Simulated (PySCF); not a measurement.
**How good is the calculation?**

Geometry (Å), atoms numbered from 1 in this order:
```xyz
11

F     2.5695    0.2483    0.0212
C     1.2394    0.0430    0.0061
C     0.3753    1.1245    0.0327
C    -0.9829    0.8531    0.0155
C    -1.3941   -0.4719   -0.0247
N    -0.5566   -1.4942   -0.0494
C     0.7402   -1.2504   -0.0351
H     0.7610    2.1321    0.0665
H    -1.7044    1.6546    0.0338
H    -2.4438   -0.7314   -0.0368
H     1.4019   -2.1051   -0.0558
```

Published estimates (parent shift plus substituent increments) and measurements: δ ¹³C C2 159.8; C5 145.9; C7 138.3; C4 124.5; C3 122.7; δ ¹H H11 8.54; H10 8.46; H8 7.41; H9 7.29 ppm (estimated from measurements, as parent shift plus tabulated substituent increment; solution, not stated per compound (mostly CDCl3 or CCl4); Pretsch, Buehlmann, Badertscher, Structure Determination of Organic Compounds, 4th ed. (2009)).

PySCF calculation with σ from GIAO-PBE0/pcSseg-1 and GFN2-xTB geometry; relativity neglected, in vacuum, single conformer.

**Question.** How close does the calculation come?

**Answer.** 
Reference values: estimated from measurements, as parent shift plus tabulated substituent increment (solution, not stated per compound (mostly CDCl3 or CCl4); Pretsch, Buehlmann, Badertscher, Structure Determination of Organic Compounds, 4th ed. (2009)).
| atoms | quantity | reference | computed | computed, scaled |
| --- | --- | --- | --- | --- |
| C2 | δ ¹³C | 159.8 | 169.3 | 162.8 |
| C5 | δ ¹³C | 145.9 | 151.1 | 145.1 |
| C7 | δ ¹³C | 138.3 | 144.5 | 138.6 |
| C4 | δ ¹³C | 124.5 | 129.3 | 123.8 |
| C3 | δ ¹³C | 122.7 | 128.7 | 123.2 |
| H11 | δ ¹H | 8.54 | 8.90 | 8.48 |
| H10 | δ ¹H | 8.46 | 8.79 | 8.38 |
| H8 | δ ¹H | 7.41 | 7.64 | 7.29 |
| H9 | δ ¹H | 7.29 | 7.45 | 7.12 |

Computed shifts are σ(ref) − σ with the named reference compound (TMS for H and C) calculated as an isolated molecule at the same level. The measured values may be among those fitted. Scaled to experiment by linear calibration (H and C: mostly CDCl3 data, vs TMS): ¹³C: δ = 179.97 − 0.974σ (rms 2.1 ppm, 958 shifts, 2.3 ppm with the 13 outliers that the fit left out); ¹H: δ = 30.01 − 0.943σ (rms 0.17 ppm, 504 shifts, 0.18 ppm with the 4 outliers that the fit left out). A few per cent of atoms miss by over 2 rms, more outside the fitted compound classes.

**Question.** How far are the unscaled ¹³C shifts from the references?

**Answer.** Mean signed difference +6.34 ppm, mean absolute 6.34 ppm over 5 comparisons; the largest is +9.5 ppm at C2 (aromatic carbon bearing fluorine).

**Question.** How far are the unscaled ¹H shifts from the references?

**Answer.** Mean signed difference +0.27 ppm, mean absolute 0.27 ppm over 4 comparisons; the largest is +0.36 ppm at H11 (hydrogen on an aromatic CH next to a ring nitrogen).

Cost: the PBE0/pcSseg-1 NMR shielding run behind this (11 atoms in its input) needed 13 s (wall time) on one thread (processor not recorded).
